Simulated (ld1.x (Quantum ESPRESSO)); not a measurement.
Sn TM: all-electron and pseudo phase curves

```
Element                 : Sn
Generator               : ld1.x (Quantum ESPRESSO) 7.5
Type                    : norm-conserving Troullier–Martins (Kleinman–Bylander form)
Functional              : PBEsol
Relativity              : fully relativistic
Frozen core             : [Kr]
Valence charge          : 14
Reference configuration : 4d10 5s2 5p1.5 (charge +0.5)
Partial waves           : 5s (bound): rc 1.85 bohr; 5p (bound): rc 2.60 bohr; 4d (bound): rc 1.05 bohr
Local potential         : all-electron potential smoothed inside 2.35 bohr (lloc = -1)
Core correction         : none
```

Open shells are filled in proportion to 2j + 1 (rel_dist='average').

The phase is arctan(r·u′/u) with u = r·R(r), unwrapped; energies in Ry, scanned from -4 to 5 Ry. A pole is an energy at which the radial function vanishes at the test radius. The pseudo phase is shifted by a multiple of π to meet the all-electron one at the reference energy, and phase errors are pseudo minus all-electron; the curves can meet again beyond the range given. Levels narrower than the energy grid can be missing from the lists of poles.

```
channel  radius (bohr)  reference energy (Ry)  poles, all-electron  poles, pseudo  unbroken range about the reference energy with phases within 0.05 rad  phase error 1 Ry above the reference energy (rad)
      s           2.84                  -1.03                -0.13    -0.15, 2.51                                                              below 1.1                                             -0.005
   p1/2           2.84                  -0.53                 0.87     0.81, 4.75                                                              below 1.9                                             -0.007
   p3/2           2.84                  -0.49                 1.04     0.95, 4.61                                                              below 1.8                                             -0.008
   d3/2           2.84                  -2.22          -2.18, 2.97    -2.18, 3.42                                                              below 0.1                                             +0.004
   d5/2           2.84                  -2.14          -2.10, 3.02    -2.10, 3.46                                                              below 0.1                                             +0.004
```

Phases in the d3/2 channel:

| E (Ry) | all-electron | pseudo |
| --- | --- | --- |
| -4.00 | 1.385 | 1.385 |
| -3.76 | 1.378 | 1.379 |
| -3.52 | 1.370 | 1.370 |
| -3.28 | 1.360 | 1.361 |
| -3.04 | 1.348 | 1.348 |
| -2.80 | 1.330 | 1.331 |
| -2.56 | 1.298 | 1.299 |
| -2.32 | 1.109 | 1.111 |
| -2.08 | -1.717 | -1.716 |
| -1.84 | -1.788 | -1.787 |
| -1.60 | -1.821 | -1.819 |
| -1.36 | -1.848 | -1.845 |
| -1.12 | -1.878 | -1.874 |
| -0.88 | -1.914 | -1.908 |
| -0.64 | -1.959 | -1.950 |
| -0.40 | -2.021 | -2.005 |
| -0.16 | -2.110 | -2.083 |
| 0.08 | -2.250 | -2.201 |
| 0.32 | -2.493 | -2.394 |
| 0.56 | -2.928 | -2.728 |
| 0.80 | -3.527 | -3.251 |
| 1.04 | -3.991 | -3.776 |
| 1.28 | -4.254 | -4.114 |
| 1.52 | -4.405 | -4.308 |
| 1.76 | -4.500 | -4.427 |
| 2.00 | -4.566 | -4.506 |
| 2.24 | -4.615 | -4.563 |
| 2.48 | -4.653 | -4.606 |
| 2.72 | -4.684 | -4.640 |
| 2.96 | -4.712 | -4.668 |
| 3.20 | -4.736 | -4.692 |
| 3.44 | -4.759 | -4.714 |
| 3.68 | -4.782 | -4.734 |
| 3.92 | -4.805 | -4.752 |
| 4.16 | -4.830 | -4.770 |
| 4.40 | -4.857 | -4.788 |
| 4.64 | -4.890 | -4.807 |
| 4.88 | -4.930 | -4.827 |

The run behind this took 4.7 s of wall time on one thread (processor not recorded).
